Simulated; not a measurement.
A geometry relaxed with PBE-D3(BJ)/def2-TZVP, charge 0, multiplicity 1:

```xyz
8

N      0.6048     1.1122    -0.0527
O      0.4779    -1.1224     0.0884
H      2.3341    -0.1606     0.0859
C     -0.8045    -0.6322     0.0151
H     -1.6040    -1.3627     0.0367
H     -1.5374     1.4468    -0.1437
C     -0.7317     0.7235    -0.0707
C      1.2608    -0.0045     0.0410
```

Write the SMILES of this molecule.

`c1cocn1`
